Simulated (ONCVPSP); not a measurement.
# Pseudopotential generation for europium (Eu): ONCV, PBE, scalar-relativistic.

The input file (ONCVPSP 4.0.1):

```
# ATOM AND REFERENCE CONFIGURATION
# atsym  z   nc   nv     iexc    psfile
  Eu 63.00    9    5        4      upf
#
#   n    l    f
    1    0    2.00
    2    0    2.00
    2    1    6.00
    3    0    2.00
    3    1    6.00
    3    2   10.00
    4    0    2.00
    4    1    6.00
    4    2   10.00
    4    3    6.50
    5    0    2.00
    5    1    6.00
    5    2    0.50
    6    0    2.00
#
# PSEUDOPOTENTIAL AND OPTIMIZATION
# lmax
    3
#
#   l,   rc,      ep,       ncon, nbas, qcut
    0    2.10    0.00    4    7    7.50
    1    1.85    0.00    3    6    4.80
    2    3.10    0.00    4    9    6.10
    3    1.05    0.00    4    8   18.50
#
# LOCAL POTENTIAL
# lloc, lpopt,  rc(5),   dvloc0
    4    5    0.90    0.00
#
# VANDERBILT-KLEINMAN-BYLANDER PROJECTORs
# l, nproj, debl
    0    3    2.20
    1    2    3.40
    2    2    0.40
    3    2    0.70
#
# MODEL CORE CHARGE
# icmod, fcfact, rcfact
    0    0.00    0.00
#
# LOG DERIVATIVE ANALYSIS
# epsh1, epsh2, depsh
   -3.00    5.00    0.02
#
# OUTPUT GRID
# rlmax, drl
    6.00    0.01
#
# TEST CONFIGURATIONS
# ncnf
    4
# nvcnf
#   n    l    f
    5
    4    3    7.00
    5    0    2.00
    5    1    6.00
    5    2    0.00
    6    0    2.00
#
    5
    4    3    7.00
    5    0    2.00
    5    1    6.00
    5    2    0.00
    6    0    1.00
#
    5
    4    3    7.00
    5    0    2.00
    5    1    6.00
    5    2    0.00
    6    0    0.00
#
    5
    4    3    5.00
    5    0    2.00
    5    1    6.00
    5    2    0.00
    6    0    0.00
#
```

Command:

```bash
oncvpsp.x < Eu.dat > Eu.out
```

Output (shortened: citation, most of the input echo, consistency checks and plot data are left out):

```
[... start of the log left out ...]

   4   3       -0.199172       -0.188944    349.70

 Testing for highly-localized positive-energy ghosts
       l    <radius>/rc     E Basis Diag.   E Cutoff

       1        0.318949        0.849924     44.68  WARNING - GHOST(+)

       2        0.934409        4.406822     45.72  WARNING - GHOST(+)

Test configuration 0

   n   l     f        eae           eps        diff
   1   0  2.0000-1777.72777189
   2   0  2.0000 -292.02390322
   2   1  6.0000 -260.17636455
   3   0  2.0000  -64.36713709
   3   1  6.0000  -54.45778585
   3   2 10.0000  -41.21646734
   4   0  2.0000  -12.87790835
   4   1  6.0000   -9.61649459
   4   2 10.0000   -5.07374813
   4   3  6.5000   -0.19920493   -0.19917219    3.27D-05
   5   0  2.0000   -1.70687125   -1.70686992    1.33D-06
   5   1  6.0000   -0.92683676   -0.92679611    4.06D-05
   5   2  0.5000   -0.07740202   -0.07740192    9.65D-08
   6   0  2.0000   -0.14219429   -0.14219260    1.69D-06

    Total energies and differences
      AE_ref= -1.08440219D+04  AE_tst= -1.08440219D+04  dif=  0.00D+00
      PS_ref= -9.41905411D+01  PS_tst= -9.41905411D+01  dif= -2.70D-13
      PSP excitation error=  2.70D-13

Test configuration 1

sratom123: lschfb convergence ERROR n,l,iter=   4   3   4
```

The run stopped because the all-electron bound-state solver failed for one shell.

The run took about 3.2 s on one core of a shared server CPU.
